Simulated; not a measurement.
All-electron atom: the fermium ion Fm2+ in [Rn] 5f12. All-electron calculation, scalar-relativistic Kohn-Sham, BLYP, spin-polarised, spherical densities, finite nucleus; open shells are filled with parallel spins first (spin-orbit coupling, left out, can overturn this in heavy ions); Fermi nuclear charge, rms radius 5.89 fm (estimated from 0.836 A^(1/3) + 0.57 fm). Program: a radial shooting solver on a logarithmic mesh with Libxc functionals.

Unscreened Slater integrals over Kohn-Sham orbitals (hartree). They are taken over the spin-up orbitals.

| integral | value |
|---|---|
| F0(5f,5f) | 0.82965 |
| F2(5f,5f) | 0.40625 |
| F4(5f,5f) | 0.26385 |
| F6(5f,5f) | 0.19330 |
| F0(5f,6p) | 0.64313 |
| F2(5f,6p) | 0.27657 |
| G2(5f,6p) | 0.17892 |
| G4(5f,6p) | 0.13140 |
| F0(5f,6s) | 0.75770 |
| G3(5f,6s) | 0.23231 |
| F0(6p,6p) | 0.56495 |
| F2(6p,6p) | 0.30763 |
| F0(6p,6s) | 0.62488 |
| G1(6p,6s) | 0.37704 |
| F0(6s,6s) | 0.71883 |

Derived for the open shells (J is the average intra-shell exchange parameter used in DFT+U). 5f: F4/F2 = 0.649, F6/F2 = 0.476, J = (286 F2 + 195 F4 + 250 F6)/6435 = 0.03356 hartree.

Timing: the calculation behind this took 0.37 s on one thread (processor not recorded).
